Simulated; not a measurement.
Gas-phase electronic energies from the program, PBE0-D4/def2-TZVP geometries. CCSD(T)/CBS adds triple-zeta CCSD(T) − MP2 to the extrapolated MP2 energy (def2 sets, frozen cores). For Ge outer-core shells are correlated without core-valence functions, which leaves a few kJ/mol of doubt a bond. Scalar relativity is left out up to krypton. Each species was taken in one conformer, which may not be the lowest.

`[OH][Zn][CH2]Cl` + `N[SiH2][GeH3]` → `[NH2][Zn][OH]` + `ClC[SiH2][GeH3]`  (redistribution)

| species | HF/CBS(def2) energy (Eh) |
| --- | --- |
| `[OH][Zn][CH2]Cl` | -2351.91433 |
| `N[SiH2][GeH3]` | -2422.94397 |
| `[NH2][Zn][OH]` | -1908.99544 |
| `ClC[SiH2][GeH3]` | -2865.85204 |

Task: Work out ΔE.

Result: ΔE = (-1908.99544) + (-2865.85204) − (-2351.91433) − (-2422.94397) = 0.01082 Eh = +28.4 kJ/mol. CCSD(T)/CBS gives +16.6 kJ/mol.

Largest T1 diagnostic among the species: 0.017.

In def2-TZVPP, CCSD(T) changes the Hartree–Fock value by −13.2 kJ/mol (the triples alone add −1.9 kJ/mol) and MP2 changes it by −14.6 kJ/mol. The D4 term adds −4.1 kJ/mol with B3LYP and −2.4 kJ/mol with PBE0; it sums over pairs of atoms, weighted by their polarisabilities, and B3LYP, whose exchange is more repulsive, gets the larger term.

B3LYP here is the variant with VWN-RPA as its local correlation; programs differ in this.

Wall times of runs on species here (6 to 11 atoms): PBE0-D4/def2-TZVPP single point (4 runs), 2.3 to 4.4 s each; CCSD(T)/def2-TZVPP single point (2 runs), 2.3 to 3.8 min each. They ran on 2 to 4 threads of Arm Neoverse V1 or Arm Neoverse V2 (where recorded). Some hosts were shared, so the times are rough. The program was a development build.
